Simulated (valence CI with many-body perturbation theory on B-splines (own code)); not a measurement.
## Energy levels of Lr LXXIII

Computed by relativistic CI+MBPT: three valence electrons over a frozen Dirac-Fock core [Ar] 3d10, radial functions for each j: 11 s, 11 p, 10 d, 8 f, 5 g, 2 h, with the one-electron correlation potential Σ1 (screened to all orders), the two-electron term Σ2, the three-electron term Σ3, Breit, model QED; selected single and double excitations, second order for the rest, scaled by the run's own slope (own B-spline code, finite nucleus).

No measured spectrum was set against this ion. As an estimate, large intervals hold to a few tenths of a per cent, small ones and those within an open d or f shell to about a per cent.

Levels 46 to 90 of 189, with energies above the lowest level, (4s^2 4p1/2) J=1/2. "Leading %" is the weight of the configuration and term that name the level; weights of strongly mixed levels are sums over their largest components and can fall short, so below about 35 % the name and the second component can differ from the true leading terms, or belong to a minority configuration. In the jj column 3d3/2^4 stands for four electrons in 3d with j = 3/2. Lifetimes count E1, E2, E3, M1 and M2 decay at the calculated energies, and are blank where another channel may lead or the interval is too uncertain; long ones can be off by a factor of two.

| No. | Configuration | Term | J | E (eV) | Leading % | Lifetime | Second component | g | Leading jj |
| --- | --- | --- | --- | --- | --- | --- | --- | --- | --- |
| 46 | 4s 4p 4d | 4F° | 9/2 | 1711.5 | 100 | 721 ps |  | 1.322 | 4s 4p3/2 4d5/2 (100 %) |
| 47 | 4s 4p 4d | 2D° | 5/2 | 1729.3 | 45 | 294 fs | 40 % 4s 4p 4d 4P° | 1.350 | 4s 4p3/2 4d5/2 (99 %) |
| 48 | 4s 4p 4d | 2F° | 7/2 | 1737.2 | 52 | 352 fs | 36 % 4s 4p 4d 4D° | 1.246 | 4s 4p3/2 4d5/2 (98 %) |
| 49 | 4s 4p 4d | 2D° | 3/2 | 1739.5 | 45 | 329 fs | 37 % 4s 4p 4d 2P° | 1.127 | 4s 4p3/2 4d5/2 (97 %) |
| 50 | 4s 4p 4d | 2F° | 7/2 | 1749.8 | 64 | 76.6 fs | 27 % 4s 4p 4d 4D° | 1.218 | 4s 4p3/2 4d5/2 (99 %) |
| 51 | 4s 4p 4d | 2P° | 1/2 | 1756.9 | 83 | 432 fs | 9 % 4s 4p 4d 4D° | 0.739 | 4s 4p3/2 4d5/2 (98 %) |
| 52 | 4s 4p 4d | 2P° | 3/2 | 1763.1 | 73 | 72.9 fs | 10 % 4s 4p 4d 4P° | 1.305 | 4s 4p3/2 4d5/2 (99 %) |
| 53 | 4s 4p 4d | 2D° | 5/2 | 1768.0 | 61 | 70.7 fs | 23 % 4s 4p 4d 2F° | 1.113 | 4s 4p3/2 4d5/2 (98 %) |
| 54 | 4p2 4d | 2F | 5/2 | 1792.8 | 48 | 137 fs | 40 % 4p2 4d 4F | 0.951 | 4p1/2 4p3/2 4d3/2 (97 %) |
| 55 | 4p2 4d | 4F | 3/2 | 1796.7 | 42 | 99.3 fs | 25 % 4p2 4d 4D | 0.895 | 4p1/2 4p3/2 4d3/2 (99 %) |
| 56 | 4p2 4d | 4D | 1/2 | 1797.3 | 81 | 98.5 fs | 16 % 4p2 4d 2P | 0.170 | 4p1/2 4p3/2 4d3/2 (100 %) |
| 57 | 4p2 4d | 2G | 7/2 | 1803.8 | 55 | 102 fs | 25 % 4p2 4d 2F | 1.010 | 4p1/2 4p3/2 4d3/2 (98 %) |
| 58 | 4p2 4d | 2D | 3/2 | 1824.0 | 41 | 41.1 fs | 27 % 4p2 4d 2P | 1.155 | 4p1/2 4p3/2 4d3/2 (96 %) |
| 59 | 4p2 4d | 2D | 5/2 | 1825.5 | 36 | 43.8 fs | 17 % 4p2 4d 4F | 1.137 | 4p1/2 4p3/2 4d3/2 (95 %) |
| 60 | 4p2 4d | 2P | 1/2 | 1826.8 | 38 | 46.9 fs | 34 % 4p2 4d 4P | 1.690 | 4p1/2 4p3/2 4d3/2 (95 %) |
| 61 | 4s 4d2 | 4F | 3/2 | 1883.9 | 73 | 37.3 fs | 22 % 4s 4d2 2D | 0.522 | 4s 4d3/2^2 (96 %) |
| 62 | 4s 4d2 | 4F | 5/2 | 1894.7 | 39 | 32.9 fs | 26 % 4s 4d2 2D | 1.049 | 4s 4d3/2^2 (92 %) |
| 63 | 4s 4d2 | 4P | 1/2 | 1905.4 | 50 | 34.5 fs | 33 % 4s 4d2 2S | 2.136 | 4s 4d3/2^2 (94 %) |
| 64 | 4p2 4d | 4D | 7/2 | 1909.8 | 49 | 106 fs | 34 % 4p2 4d 4F | 1.302 | 4p1/2 4p3/2 4d5/2 (99 %) |
| 65 | 4p2 4d | 2G | 9/2 | 1914.8 | 63 | 166 fs | 32 % 4p2 4d 4F | 1.172 | 4p1/2 4p3/2 4d5/2 (94 %) |
| 66 | 4p2 4d | 2P | 3/2 | 1920.2 | 50 | 109 fs | 22 % 4p2 4d 4P | 1.324 | 4p1/2 4p3/2 4d5/2 (98 %) |
| 67 | 4p2 4d | 2D | 5/2 | 1922.3 | 39 | 113 fs | 27 % 4p2 4d 2F | 1.102 | 4p1/2 4p3/2 4d5/2 (95 %) |
| 68 | 4p2 4d | 4P | 5/2 | 1936.3 | 44 | 92.8 fs | 28 % 4p2 4d 2D | 1.285 | 4p1/2 4p3/2 4d5/2 (97 %) |
| 69 | 4p2 4d | 2F | 7/2 | 1936.9 | 63 | 120 fs | 18 % 4p2 4d 4F | 1.129 | 4p1/2 4p3/2 4d5/2 (93 %) |
| 70 | 4p2 4d | 2D | 3/2 | 1943.0 | 59 | 105 fs | 18 % 4p2 4d 2P | 0.927 | 4p1/2 4p3/2 4d5/2 (95 %) |
| 71 | 4p2 4d | 2P | 1/2 | 1943.3 | 52 | 130 fs | 38 % 4p2 4d 2S | 1.212 | 4p1/2 4p3/2 4d5/2 (95 %) |
| 72 | 4s 4d2 | 4F | 7/2 | 1988.4 | 46 | 117 fs | 14 % 4s 4p 4f 4F | 1.137 | 4s 4d3/2 4d5/2 (59 %) |
| 73 | 4s 4d2 | 4F | 5/2 | 1991.8 | 34 | 108 fs | 18 % 4s 4p 4f 4F | 1.118 | 4s 4d3/2 4d5/2 (64 %) |
| 74 | 4s 4d2 | 2G | 9/2 | 1993.7 | 37 | 112 fs | 24 % 4s 4p 4f 4G | 1.146 | 4s 4p3/2 4f5/2 (48 %) |
| 75 | 4s 4d2 | 4P | 3/2 | 1998.4 | 60 | 88.1 fs | 11 % 4s 4d2 2D | 1.335 | 4s 4d3/2 4d5/2 (79 %) |
| 76 | 4s 4d2 | 2G | 7/2 | 2004.6 | 35 | 68.2 fs | 20 % 4s 4d2 2F | 1.008 | 4s 4d3/2 4d5/2 (71 %) |
| 77 | 4s 4p 4f | 4D | 3/2 | 2005.3 | 43 | 171 fs | 27 % 4s 4d2 4P | 1.143 | 4s 4p3/2 4f5/2 (68 %) |
| 78 | 4s 4p 4f | 4F | 5/2 | 2006.3 | 27 | 127 fs | 22 % 4s 4d2 4P | 1.154 | 4s 4p3/2 4f5/2 (57 %) |
| 79 | 4s 4p 4f | 4F | 7/2 | 2007.7 | 29 | 132 fs | 21 % 4s 4d2 4F | 1.114 | 4s 4p3/2 4f5/2 (62 %) |
| 80 | 4s 4p 4f | 4D | 1/2 | 2007.8 | 99 | 831 fs |  | -0.004 | 4s 4p3/2 4f5/2 (99 %) |
| 81 | 4s 4d2 | 2F | 5/2 | 2012.2 | 48 | 64.2 fs | 13 % 4s 4d2 4P | 1.026 | 4s 4d3/2 4d5/2 (75 %) |
| 82 | 4s 4d2 | 2P | 3/2 | 2017.6 | 36 | 68.3 fs | 22 % 4s 4d2 2D | 1.068 | 4s 4d3/2 4d5/2 (76 %) |
| 83 | 4s 4d2 | 2G | 9/2 | 2021.1 | 29 | 122 fs | 28 % 4s 4p 4f 4G | 1.196 | 4s 4d3/2 4d5/2 (39 %) |
| 84 | 4s 4d2 | 2P | 1/2 | 2022.6 | 64 | 54.6 fs | 29 % 4s 4d2 4P | 1.264 | 4s 4d3/2 4d5/2 (93 %) |
| 85 | 4s 4p 4f | 2F | 5/2 | 2028.2 | 53 | 73.4 fs | 18 % 4s 4p 4f 4D | 0.937 | 4s 4p3/2 4f5/2 (77 %) |
| 86 | 4s 4p 4f | 4G | 11/2 | 2035.0 | 100 | 1.56 ps |  | 1.262 | 4s 4p3/2 4f7/2 (100 %) |
| 87 | 4s 4p 4f | 2D | 3/2 | 2035.3 | 65 | 67.5 fs | 18 % 4s 4p 4f 4F | 0.770 | 4s 4p3/2 4f5/2 (91 %) |
| 88 | 4s 4p 4f | 2F | 7/2 | 2037.1 | 39 | 182 fs | 20 % 4s 4p 4f 2G | 1.107 | 4s 4p3/2 4f7/2 (63 %) |
| 89 | 4s 4p 4f | 2G | 9/2 | 2041.3 | 45 | 557 fs | 38 % 4s 4p 4f 4F | 1.211 | 4s 4p3/2 4f7/2 (74 %) |
| 90 | 4s 4p 4f | 2G | 7/2 | 2043.8 | 23 | 100 fs | 17 % 4s 4p 4f 4D | 1.063 | 4s 4p3/2 4f5/2 (41 %) |

Cost: the calculation behind this took 72 s of wall time on one thread of Intel Xeon 6975P-C (Granite Rapids). The host was shared, so the time is rough.
